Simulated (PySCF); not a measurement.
# Inner-shell spinors of the heavy atoms in cis-Sn(NH3)2F4, F4H6N2Sn

Geometry (Å), atoms numbered from 1 in this order:
```xyz
13

Sn   -0.624   -0.001   -0.625
N    -0.773   -0.019    1.661
H    -1.792    0.028    1.742
H    -0.367    0.794    2.120
H    -0.449   -0.890    2.078
F    -0.440    0.008   -2.560
N     1.662    0.002   -0.774
H     1.746   -0.040   -1.793
H     2.124   -0.809   -0.368
H     2.072    0.874   -0.445
F    -2.558    0.011   -0.442
F    -0.275    1.893   -0.273
F    -0.295   -1.903   -0.298
```

Method: core levels at PBE0/pcSseg-1 (x2c-TZVPall-2c with s functions decontracted on Sn), no solvent, finite nuclei, PBE0-D3(BJ)/def2-SVP geometry; PySCF 2.14.0.

Spinor energies are not binding energies: they lack relaxation and carry the functional's self-interaction error, while the splittings of deep shells compare well with spectra.

List the spinor energies −ε of Sn1 between 25 eV and 9 keV with their spin–orbit splittings (two-component X2C with spin–orbit coupling (screened-nuclear two-electron part)).

## Answers


| shell | −ε (eV) | splitting (eV) |
| --- | --- | --- |
| 2s | 4409.8 |  |
| 2p1/2 | 4116.0 | 230.18 |
| 2p3/2 | 3885.8 |  |
| 3s | 861.5 |  |
| 3p1/2 | 741.9 | 42.48 |
| 3p3/2 | 699.5 |  |
| 3d3/2 | 488.7 | 8.60 |
| 3d5/2 | 480.0 |  |
| 4s | 141.09 |  |
| 4p1/2 | 100.88 | 7.65 |
| 4p3/2 | 93.23 |  |
| 4d3/2 | 29.98 | 1.07 |
| 4d5/2 | 28.90 |  |

The PySCF run behind this (13 atoms in its input) took 4.1 min of wall time on one thread of Arm Neoverse V2, with a peak memory of 1.5 GiB. The host was shared, so the time is rough.
